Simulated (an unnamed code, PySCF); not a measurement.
This PySCF input computes a CAM-B3LYP/def2-TZVPD energy:

```python
from pyscf import gto, scf, dft

mol = gto.M(
    atom='''
    Si   -0.39426611    0.01492235    0.04416143
    O     0.96032213    0.07725825   -0.85511797
    C     2.27826350   -0.09126056   -0.34809697
    O    -1.65364082    0.06212538   -0.99833822
    O    -0.59882630    1.25859181    1.08940615
    O    -0.29108784   -1.34013254    0.95385181
    H     2.36861266   -1.02915926    0.20389403
    H     2.96327984   -0.10680920   -1.19522483
    H     2.55019002    0.73727423    0.31113657
    H    -1.55078203   -0.40369186   -1.83185775
    H    -0.96328937    2.07254838    0.73277093
    H    -0.85200409   -1.39425500    1.73118841
    ''',
    basis='def2-tzvpd',
    charge=0,
    spin=0,
    verbose=4,
)

mf = dft.RKS(mol, xc='camb3lyp').density_fit(auxbasis='def2-universal-jkfit')
mf.grids.level = 3
mf.conv_tol = 1e-9
mf.max_cycle = 100
mf.max_memory = 1500
mf.kernel()
if not mf.converged:
    mf = mf.newton()
    mf.kernel(mf.make_rdm1())
mf.analyze()
```

Problem. Write an input for the same energy in the unnamed code and say what it gives.

Solution. 
Unnamed-code input:
```yaml
crystal:
  periodic: [false, false, false]
  atoms:
    - {symbol: Si, position_ang: [-0.39426611, 0.01492235, 0.04416143]}
    - {symbol: O, position_ang: [0.96032213, 0.07725825, -0.85511797]}
    - {symbol: C, position_ang: [2.27826350, -0.09126056, -0.34809697]}
    - {symbol: O, position_ang: [-1.65364082, 0.06212538, -0.99833822]}
    - {symbol: O, position_ang: [-0.59882630, 1.25859181, 1.08940615]}
    - {symbol: O, position_ang: [-0.29108784, -1.34013254, 0.95385181]}
    - {symbol: H, position_ang: [2.36861266, -1.02915926, 0.20389403]}
    - {symbol: H, position_ang: [2.96327984, -0.10680920, -1.19522483]}
    - {symbol: H, position_ang: [2.55019002, 0.73727423, 0.31113657]}
    - {symbol: H, position_ang: [-1.55078203, -0.40369186, -1.83185775]}
    - {symbol: H, position_ang: [-0.96328937, 2.07254838, 0.73277093]}
    - {symbol: H, position_ang: [-0.85200409, -1.39425500, 1.73118841]}
basis:
  gaussian:
    orbitals: def2-TZVPD
hamiltonian:
  xc: {name: CAM-B3LYP}
output: {forces: true}
```
It gives -632.37755 Eh, and PySCF -632.37767 Eh, a difference of 0.12 mEh, from the treatment of integrals and grids.
